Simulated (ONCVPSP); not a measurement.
## Cf (Z = 98): ONCV pseudisation with PW91, scalar-relativistic reference atom.

The input file (ONCVPSP 4.0.1):

```
# ATOM AND REFERENCE CONFIGURATION
# atsym  z   nc   nv     iexc    psfile
  Cf 98.00   13    5  -109134      upf
#
#   n    l    f
    1    0    2.00
    2    0    2.00
    2    1    6.00
    3    0    2.00
    3    1    6.00
    3    2   10.00
    4    0    2.00
    4    1    6.00
    4    2   10.00
    4    3   14.00
    5    0    2.00
    5    1    6.00
    5    2   10.00
    5    3    9.00
    6    0    2.00
    6    1    6.00
    6    2    1.00
    7    0    2.00
#
# PSEUDOPOTENTIAL AND OPTIMIZATION
# lmax
    3
#
#   l,   rc,      ep,       ncon, nbas, qcut
    0    2.05    0.00    4    7    4.90
    1    2.05    0.00    4    8    7.20
    2    2.35    0.00    4    7    4.10
    3    1.50    0.00    3    8   12.90
#
# LOCAL POTENTIAL
# lloc, lpopt,  rc(5),   dvloc0
    4    5    1.15    0.00
#
# VANDERBILT-KLEINMAN-BYLANDER PROJECTORs
# l, nproj, debl
    0    2    2.70
    1    2    2.80
    2    2    2.50
    3    1    2.30
#
# MODEL CORE CHARGE
# icmod, fcfact, rcfact
    3    4.75    1.75
#
# LOG DERIVATIVE ANALYSIS
# epsh1, epsh2, depsh
   -4.00    5.00    0.02
#
# OUTPUT GRID
# rlmax, drl
    6.00    0.01
#
# TEST CONFIGURATIONS
# ncnf
    4
# nvcnf
#   n    l    f
    5
    5    3   10.00
    6    0    2.00
    6    1    6.00
    6    2    0.00
    7    0    2.00
#
    5
    5    3   10.00
    6    0    2.00
    6    1    6.00
    6    2    0.00
    7    0    1.00
#
    5
    5    3   10.00
    6    0    2.00
    6    1    6.00
    6    2    0.00
    7    0    0.00
#
    5
    5    3   10.00
    6    0    2.00
    6    1    6.00
    6    2    0.00
    7    0    1.50
#
```

Command:

```bash
oncvpsp.x < Cf.dat > Cf.out
```

The program printed (shortened: citation, most of the input echo, consistency checks and plot data are left out):

```
ONCVPSP  (Optimized Norm-Conservinng Vanderbilt PSeudopotential)
scalar-relativistic version 4.0.1

#   n    l    f        energy (Ha)
    1    0    2.00    -4.9924166E+03
    2    0    2.00    -9.5689488E+02
    2    1    6.00    -7.7444100E+02
    3    0    2.00    -2.4652939E+02
    3    1    6.00    -1.9668632E+02
    3    2   10.00    -1.5795341E+02
    4    0    2.00    -6.5204896E+01
    4    1    6.00    -4.8988112E+01
    4    2   10.00    -3.4242580E+01
    4    3   14.00    -1.9141459E+01
    5    0    2.00    -1.4999369E+01
    5    1    6.00    -9.8380422E+00
    5    2   10.00    -4.8404932E+00
    5    3    9.00    -3.0695491E-01
    6    0    2.00    -2.2117402E+00
    6    1    6.00    -9.9775973E-01
    6    2    1.00    -6.8257418E-02
    7    0    2.00    -1.7418030E-01

Reference configufation results
  iterations    32
  all-electron total energy (Ha)   -3.29480459D+04

Begin loop to  construct optimized pseudo wave functions
and semi-local pseudopoentials for all angular momenta

Calculating optimized projector #   1

 for l=   0

    Fraction of norm inside rc  0.954317
    Optimizing pswf for qcut=   4.90 a_B^-1,  ecut=  11.99 Ha
    Residual kinetic energy error=  2.55D-04 Ha

    Energy error per electron        Cutoff
         Ha          eV             Ha
         0.01000     0.27211        7.66
         0.00100     0.02721       10.55
         0.00010     0.00272       20.67
         0.00001     0.00027       31.40

Calculating optimized projector #   2

 for l=   0

    Fraction of norm inside rc  0.065129
    Optimizing pswf for qcut=   4.90 a_B^-1,  ecut=  11.99 Ha
    Residual kinetic energy error=  2.28D-04 Ha

    Energy error per electron        Cutoff
         Ha          eV             Ha
         0.01000     0.27211        5.72
         0.00100     0.02721       10.16
         0.00010     0.00272       15.50
         0.00001     0.00027       35.00

   Wellstate for l =  1  n =  8
     eigenvalue =   1.8022
     asymptotic potential =   2.3022
     half-point radius =  3.8410

Calculating optimized projector #   1

 for l=   1

    Fraction of norm inside rc  0.805431
    Optimizing pswf for qcut=   7.19 a_B^-1,  ecut=  25.87 Ha
    Residual kinetic energy error=  1.84D-07 Ha

    Energy error per electron        Cutoff
         Ha          eV             Ha
         0.01000     0.27211       12.03
         0.00100     0.02721       16.39
         0.00010     0.00272       19.70
         0.00001     0.00027       22.20

Calculating optimized projector #   2

 for l=   1

    Fraction of norm inside rc  0.114833
    Optimizing pswf for qcut=   7.19 a_B^-1,  ecut=  25.87 Ha
    Residual kinetic energy error=  1.47D-06 Ha

    Energy error per electron        Cutoff
         Ha          eV             Ha
         0.01000     0.27211       12.95
         0.00100     0.02721       17.87
         0.00010     0.00272       21.31
         0.00001     0.00027       23.76

   Wellstate for l =  2  n =  8
     eigenvalue =   2.4317
     asymptotic potential =   2.9317
     half-point radius =  4.0110

Calculating optimized projector #   1

 for l=   2

    Fraction of norm inside rc  0.334217
    Optimizing pswf for qcut=   4.10 a_B^-1,  ecut=   8.39 Ha
    Residual kinetic energy error=  1.76D-05 Ha

    Energy error per electron        Cutoff
         Ha          eV             Ha
         0.01000     0.27211        4.32
         0.00100     0.02721        6.00
         0.00010     0.00272        7.33
         0.00001     0.00027       10.98

Calculating optimized projector #   2

 for l=   2

    Fraction of norm inside rc  0.159193
    Optimizing pswf for qcut=   4.10 a_B^-1,  ecut=   8.39 Ha
    Residual kinetic energy error=  2.35D-04 Ha

    Energy error per electron        Cutoff
         Ha          eV             Ha
         0.01000     0.27211        6.23
         0.00100     0.02721        7.34
         0.00010     0.00272       21.19
         0.00001     0.00027       38.21

Calculating optimized projector #   1

 for l=   3

    Fraction of norm inside rc  0.799408
    Optimizing pswf for qcut=  12.89 a_B^-1,  ecut=  83.07 Ha
    Residual kinetic energy error=  3.20D-08 Ha

    Energy error per electron        Cutoff
         Ha          eV             Ha
         0.01000     0.27211       48.80
         0.00100     0.02721       57.96
         0.00010     0.00272       65.52
         0.00001     0.00027       71.59

Construct Vanderbilt / Kleinmman-Bylander projectors

B matrix Hermiticity error, ll=   0
   1   2    2.4288E-04

  Orthonormal projector coefficients  1.5511E+01  1.8305E+00

B matrix Hermiticity error, ll=   1
   1   2   -3.7087E-04

  Orthonormal projector coefficients  1.2602E+01  1.3243E+00

B matrix Hermiticity error, ll=   2
   1   2   -1.7066E-04

  Orthonormal projector coefficients  7.5060E+00  6.4961E-01

Model core correction analysis
  based on d2Exc/dn_idn_j

d2excae - all-electron derivatives

   -1.581195D-02   -1.483484D-02   -1.083960D-02   -3.367961D-03
   -1.741489D-03
   -1.483472D-02   -2.162598D-02   -1.710475D-02   -4.098582D-03
   -1.325959D-03
   -1.083944D-02   -1.710470D-02   -1.944690D-02   -8.632281D-03
   -3.328137D-03
   -3.367840D-03   -4.098530D-03   -8.632155D-03   -1.618285D-02
   -1.751450D-02
   -1.741264D-03   -1.325849D-03   -3.327597D-03   -1.751062D-02
   -2.382071D-02

d2excps - pseudofunction derivatives with no core correction

   -2.887493D-02   -2.378854D-02   -1.451962D-02   -3.859268D-03
   -2.436207D-03
   -2.378826D-02   -2.551469D-02   -1.762998D-02   -4.489506D-03
   -1.796276D-03
   -1.451954D-02   -1.762987D-02   -2.050441D-02   -8.956908D-03
   -3.382690D-03
   -3.859158D-03   -4.489463D-03   -8.956799D-03   -1.622398D-02
   -1.754520D-02
   -2.436017D-03   -1.795808D-03   -3.382147D-03   -1.754132D-02
   -2.387089D-02

rms 2nd derivative error    3.884700E-03

rmatch, rhocmatch    0.9702   14.6630

Teter function model core charge with specified parameters

d2excps - pseudofunction derivatives with core correction

   -1.468170D-02   -1.253814D-02   -8.882401D-03   -2.976700D-03
   -1.696826D-03
   -1.253814D-02   -1.281100D-02   -1.087402D-02   -3.306582D-03
   -1.078940D-03
   -8.882358D-03   -1.087397D-02   -1.403051D-02   -7.381255D-03
   -3.168797D-03
   -2.976614D-03   -3.306530D-03   -7.381132D-03   -1.550999D-02
   -1.733600D-02
   -1.696616D-03   -1.078842D-03   -3.168298D-03   -1.733206D-02
   -2.363987D-02

rms 2nd derivative error    2.895440E-03

Pseudoatom total energy -127.435051

Diagnostic tests using Vanderbilt-Kleinman-Bylander pseudopotentials
  1 or more projectors used as specified by nproj input data

   l    rcore       rmatch      e in        delta e   norm test  slope test

   0   2.0615142   2.1241062  -2.2117402   0.0000024   1.0002164   1.0002081
   0   2.0615142   2.1241062  -0.1741803   0.0000023   1.0000329   1.0000265

   1   2.0615142   2.1241062  -0.9977597  -0.0000044   1.0000814   1.0000886
   1   2.0615142   2.1241062   1.8022403   0.0000525   1.0001399   1.0001399

   2   2.3514833   2.4228794  -0.0682574   0.0000010   1.0000254   1.0000287
   2   2.3514833   2.4228794   2.4317426   0.0000383   1.0003228   1.0003228

   3   1.5013894   1.5469748  -0.3069549  -0.0000040   1.0000004   0.9999980

 Testing for bound ghosts
   n   l    E NL Schr. Eq   E Basis Diag.   E Cutoff

       0                       -5.440705     44.89  WARNING - GHOST(-)
   1   0       -2.211738       -2.211732     44.89
   2   0       -0.174178       -0.145333     44.89

   2   1       -0.997764       -0.997747     71.38

   3   2       -0.068256       -0.059727     46.49

   4   3       -0.306959       -0.305873    131.58

 Testing for highly-localized positive-energy ghosts
       l    <radius>/rc     E Basis Diag.   E Cutoff

       1        0.223816        0.927095     71.38  WARNING - GHOST(+)

       2        0.877609        4.485688     46.49  WARNING - GHOST(+)

Test configuration 0

   n   l     f        eae           eps        diff
   1   0  2.0000-4992.41659530
   2   0  2.0000 -956.89487689
   2   1  6.0000 -774.44099616
   3   0  2.0000 -246.52939031
   3   1  6.0000 -196.68632093
   3   2 10.0000 -157.95341110
   4   0  2.0000  -65.20489606
   4   1  6.0000  -48.98811203
   4   2 10.0000  -34.24257954
   4   3 14.0000  -19.14145942
   5   0  2.0000  -14.99936877
   5   1  6.0000   -9.83804223
   5   2 10.0000   -4.84049325
   5   3  9.0000   -0.30695491   -0.30695889   -3.97D-06
   6   0  2.0000   -2.21174016   -2.21173774    2.42D-06
   6   1  6.0000   -0.99775973   -0.99776411   -4.37D-06
   6   2  1.0000   -0.06825742   -0.06825638    1.04D-06
   7   0  2.0000   -0.17418030   -0.17417799    2.31D-06

    Total energies and differences
      AE_ref= -3.29480459D+04  AE_tst= -3.29480459D+04  dif=  0.00D+00
      PS_ref= -1.27435051D+02  PS_tst= -1.27435051D+02  dif= -1.53D-12
      PSP excitation error=  1.53D-12

Test configuration 1

   n   l     f        eae           eps        diff
   1   0  2.0000-4992.22823483
   2   0  2.0000 -956.69826371
   2   1  6.0000 -774.24480452
   3   0  2.0000 -246.32221316
   3   1  6.0000 -196.47910158
   3   2 10.0000 -157.74665611
   4   0  2.0000  -64.99901256
   4   1  6.0000  -48.78258654
   4   2 10.0000  -34.03706292
   4   3 14.0000  -18.93481561
   5   0  2.0000  -14.79600455
   5   1  6.0000   -9.63831036
   5   2 10.0000   -4.64831829
   5   3 10.0000   -0.15094786   -0.14985489    1.09D-03
   6   0  2.0000   -2.07112559   -2.06368967    7.44D-03
   6   1  6.0000   -0.88904620   -0.88972964   -6.83D-04
   7   0  2.0000   -0.14761627   -0.14753544    8.08D-05

    Total energies and differences
      AE_ref= -3.29480459D+04  AE_tst= -3.29482278D+04  dif= -1.82D-01
      PS_ref= -1.27435051D+02  PS_tst= -1.27613825D+02  dif= -1.79D-01
      PSP excitation error= -3.15D-03

Test configuration 2

   n   l     f        eae           eps        diff
   1   0  2.0000-4992.47241242
   2   0  2.0000 -956.94148736
   2   1  6.0000 -774.48804519
   3   0  2.0000 -246.56459918
   3   1  6.0000 -196.72148257
   3   2 10.0000 -157.98906013
   4   0  2.0000  -65.24152649
   4   1  6.0000  -49.02512063
   4   2 10.0000  -34.27958863
   4   3 14.0000  -19.17725250
   5   0  2.0000  -15.03863233
   5   1  6.0000   -9.88115179
   5   2 10.0000   -4.89155378
   5   3 10.0000   -0.39483537   -0.39371997    1.12D-03
   6   0  2.0000   -2.31685722   -2.30895361    7.90D-03
   6   1  6.0000   -1.13436833   -1.13465806   -2.90D-04
   7   0  1.0000   -0.34473151   -0.34461520    1.16D-04

    Total energies and differences
      AE_ref= -3.29480459D+04  AE_tst= -3.29479840D+04  dif=  6.19D-02
      PS_ref= -1.27435051D+02  PS_tst= -1.27369906D+02  dif=  6.51D-02
      PSP excitation error= -3.22D-03

Test configuration 3

   n   l     f        eae           eps        diff
   1   0  2.0000-4992.75572938
   2   0  2.0000 -957.22333080
   2   1  6.0000 -774.76990640
   3   0  2.0000 -246.84519533
   3   1  6.0000 -197.00206905
   3   2 10.0000 -158.26968108
   4   0  2.0000  -65.52229259
   4   1  6.0000  -49.30590955
   4   2 10.0000  -34.56036130
   4   3 14.0000  -19.45789560
   5   0  2.0000  -15.31948606
   5   1  6.0000  -10.16227533
   5   2 10.0000   -5.17315970
   5   3 10.0000   -0.67652279   -0.67591400    6.09D-04
   6   0  2.0000   -2.60108556   -2.59304360    8.04D-03
   6   1  6.0000   -1.41609716   -1.41617415   -7.70D-05

    Total energies and differences
      AE_ref= -3.29480459D+04  AE_tst= -3.29475291D+04  dif=  5.17D-01
      PS_ref= -1.27435051D+02  PS_tst= -1.26914711D+02  dif=  5.20D-01
      PSP excitation error= -3.57D-03

Test configuration 4

   n   l     f        eae           eps        diff
   1   0  2.0000-4992.34489620
   2   0  2.0000 -956.81451894
   2   1  6.0000 -774.36106782
   3   0  2.0000 -246.43810753
   3   1  6.0000 -196.59499396
   3   2 10.0000 -157.86255842
   4   0  2.0000  -65.11496425
   4   1  6.0000  -48.89854762
   4   2 10.0000  -34.15302074
   4   3 14.0000  -19.05073488
   5   0  2.0000  -14.91201323
   5   1  6.0000   -9.75441557
   5   2 10.0000   -4.76460266
   5   3 10.0000   -0.26758608   -0.26644580    1.14D-03
   6   0  2.0000   -2.18856845   -2.18089045    7.68D-03
   6   1  6.0000   -1.00645122   -1.00694133   -4.90D-04
   7   0  1.5000   -0.24297850   -0.24285496    1.24D-04

    Total energies and differences
      AE_ref= -3.29480459D+04  AE_tst= -3.29481306D+04  dif= -8.46D-02
      PS_ref= -1.27435051D+02  PS_tst= -1.27516525D+02  dif= -8.15D-02
      PSP excitation error= -3.17D-03
```

Note: ghosts flagged at negative energy: s at -148.0 eV; GHOST(+) flagged for p at 25.2 eV, d at 122.1 eV. A true bound ghost makes a file unfit for plane-wave use.

The run took about 8.2 s on one core of a shared server CPU.
